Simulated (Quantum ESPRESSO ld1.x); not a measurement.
Ionisation ladder of fermium, from Fm XLV to Fm LXVI. Each ion is in the ground configuration listed by NIST, and IE = E(next ion) - E(this ion). Method: Dirac Kohn-Sham, PBEsol, spin-unpolarised, spherical densities, point nucleus; open shells are shared between the two j in proportion to 2j + 1; computed with ld1.x of Quantum ESPRESSO 7.5.

| species | configuration | E (hartree) | IE, Delta-SCF (eV) | IE, NIST (eV) | kind | error (eV) |
|---|---|---|---|---|---|---|
| Fm XLV | [Kr] 4d10 4f10 | -33777.50 | 2224.3 | 2120 | theory | +104.3 |
| Fm XLVI | [Kr] 4d10 4f9 | -33695.76 | 2303.9 | 2210 | theory | +93.9 |
| Fm XLVII | [Kr] 4d10 4f8 | -33611.09 | 2384.5 | 2300 | theory | +84.5 |
| Fm XLVIII | [Kr] 4d10 4f7 | -33523.46 | 2466.2 | 2390 | theory | +76.2 |
| Fm XLIX | [Kr] 4d10 4f6 | -33432.83 | 2548.8 | 2490 | theory | +58.8 |
| Fm L | [Kr] 4d10 4f5 | -33339.16 | 2632.5 | 2590 | theory | +42.5 |
| Fm LI | [Kr] 4d10 4f4 | -33242.42 | 2717.2 | 2680 | theory | +37.2 |
| Fm LII | [Kr] 4d10 4f3 | -33142.56 | 2802.9 | 2760 | theory | +42.9 |
| Fm LIII | [Kr] 4d10 4f2 | -33039.56 | 2889.5 | 2850 | theory | +39.5 |
| Fm LIV | [Kr] 4d10 4f1 | -32933.37 | 2977.1 | 2950 | theory | +27.1 |
| Fm LV | [Kr] 4d10 | -32823.97 | 3439.5 | 3403 | theory | +36.5 |
| Fm LVI | [Kr] 4d9 | -32697.57 | 3521.2 | 3480 | theory | +41.2 |
| Fm LVII | [Kr] 4d8 | -32568.16 | 3603.5 | 3561 | theory | +42.5 |
| Fm LVIII | [Kr] 4d7 | -32435.74 | 3686.4 | 3647 | theory | +39.4 |
| Fm LIX | [Kr] 4d6 | -32300.26 | 3769.8 | 3730 | theory | +39.8 |
| Fm LX | [Kr] 4d5 | -32161.73 | 3853.8 | 3810 | theory | +43.8 |
| Fm LXI | [Kr] 4d4 | -32020.10 | 3938.3 | 3986 | theory | -47.7 |
| Fm LXII | [Kr] 4d3 | -31875.37 | 4023.3 | 4070 | theory | -46.7 |
| Fm LXIII | [Kr] 4d2 | -31727.52 | 4108.8 | 4160 | theory | -51.2 |
| Fm LXIV | [Kr] 4d1 | -31576.52 | 4194.9 | 4245 | theory | -50.1 |
| Fm LXV | [Kr] | -31422.37 | 4758.7 | 4586 | theory | +172.7 |
| Fm LXVI | [Ar] 3d10 4s2 4p5 | -31247.49 | 4845.2 | 4670 | theory | +175.2 |

Reference values: NIST Atomic Spectra Database (exp. = measured, semi-emp. = semi-empirical, theory = theoretical value adopted there). The ionisation energy per charge of the ion left behind rises most, in proportion, at Fm LV ([Kr] 4d10), from 55.132 to 62.537 eV. Spin polarisation and multiplet splitting are left out, so open shells lie too high by an amount that depends on their filling. Sharing an open shell by 2j + 1 raises it above the true ground level by a part of the spin-orbit splitting, which enters the differences from NIST.

Beside tabulated values, note that spin-unpolarised runs miss the spin-polarisation part of the exchange energy of open shells.

Run times: 23 timed runs behind this needed 0.6 to 0.78 s of wall time each (median 0.71 s), on one thread (processor not recorded).
